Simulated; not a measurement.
`COB(O)S`, charge 0, multiplicity 1.

Task: Give a relaxed structure at PBE0-D4/def2-TZVP. (An estimate is asked.)

Result: Computed: 
Z-matrix (Å, degrees):
```
C
O 1 1.410
H 1 1.090 2 107.6
H 1 1.094 2 111.3 3 -119.2
H 1 1.094 2 111.2 3 119.2
B 2 1.351 1 122.6 3 179.9
S 6 1.842 2 119.2 1 -0.0
O 6 1.360 2 116.4 1 180.0
H 7 1.341 6 97.0 2 180.0
H 8 0.957 6 114.8 2 180.0
```
Point group Cs.
This is one stationary point; other conformers may exist.

Wall time of a run on this molecule: PBE0-D4/def2-TZVP vibrational analysis, 45 s. It ran on 4 threads of AMD EPYC 9R45. Shared host; development build.
